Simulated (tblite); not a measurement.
Problem. Write Cartesian coordinates for InChI=1S/C6H9ClO3/c1-4(9-2)5(10-3)6(7)8/h1-3H3/b5-4- as optimised with GFN2-xTB.

Solution. 
```xyz
19
C6H9ClO3 angstrom
C     -2.4388    0.8139   -0.2896
O     -1.0867    0.7793    0.1076
C     -0.3939   -0.3703    0.0505
C     -1.0287   -1.5861   -0.5287
C      0.8818   -0.3135    0.5463
O      1.3155    0.8659    1.1242
C      1.8736    1.7990    0.2178
C      1.7915   -1.4369    0.5430
O      1.6276   -2.5512    0.1314
Cl     3.3489   -1.0236    1.2764
H     -2.7554    1.8461   -0.1501
H     -3.0573    0.1613    0.3324
H     -2.5624    0.5358   -1.3399
H     -1.9291   -1.8422    0.0294
H     -0.3415   -2.4233   -0.4967
H     -1.3151   -1.4010   -1.5643
H      1.1397    2.1102   -0.5321
H      2.7556    1.3888   -0.2846
H      2.1651    2.6571    0.8194
```

Orientation and origin are arbitrary. Atoms count from 1 in this order. Of the pairs four or more bonds apart, O9···H15 is among the closest relative to their van der Waals radii: 2.07 Å, 76 % of the sum of Bondi's values. O2 (ether oxygen) is bent (angle 120.2°). The C–O distances run from 1.199 Å (C8=O9, drawn double) to 1.416 Å (O6–C7, drawn single), a spread of 0.217 Å. The C–C distances run from 1.370 Å (C3=C5, drawn double) to 1.489 Å (C3–C4, drawn single), a spread of 0.119 Å.

Bonds between heavy atoms (Å): C1–O2 1.410, O2–C3 1.343, C3–C4 1.489, C3=C5 1.370, C5–O6 1.383, O6–C7 1.416, C5–C8 1.445, C8=O9 1.199, C8–Cl10 1.770.

Structure optimised with GFN2-xTB, isolated species.

Point group: C1 (no symmetry element, even within 0.4 Å). Its GFN2-xTB frequencies are all real (lowest 39 cm⁻¹). The numbers are those of one conformer (C1–O2–C3–C4 5°, C3–C5–O6–C7 -87°, C3–C5–C8–O9 0°).

On Arm Neoverse V1, one thread (shared host), this took 1.4 s wall. These figures are those of the optimisation.

These are computed values.
